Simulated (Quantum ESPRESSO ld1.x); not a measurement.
Results of a calculation; reference values are marked as such.
Q: Coherent X-ray form factor from a spherical all-electron density. Code: ld1.x of Quantum ESPRESSO 7.5. Model: scalar-relativistic Kohn-Sham, PBE, spin-unpolarised, spherical densities, point nucleus.

sin(theta)/lambda (1/angstrom)  f0 (electrons)
0.05                                    98.145
0.1                                     95.708
0.15                                    92.034
0.2                                     87.570
0.25                                    82.758
0.3                                     77.947
0.4                                     69.134
0.5                                     61.812
0.6                                     55.834
0.8                                     46.704
1                                       40.034
1.25                                    33.765
1.5                                     28.756
2                                       21.001

The species is in the configuration that NIST lists as its ground one. Which atom or ion scatters so?

A: The nobelium ion No3+, [Rn] 5f13. Extrapolating in s^2 from the first two rows gives f0(0) = 99.0, near the electron count 99; among species with that count, the fall with angle is slower the higher Z, and the table is that of Z = 102; from so few rows the species is fixed only to a neighbour or two.

The calculation behind this took 0.89 s (wall time) on one thread (processor not recorded).
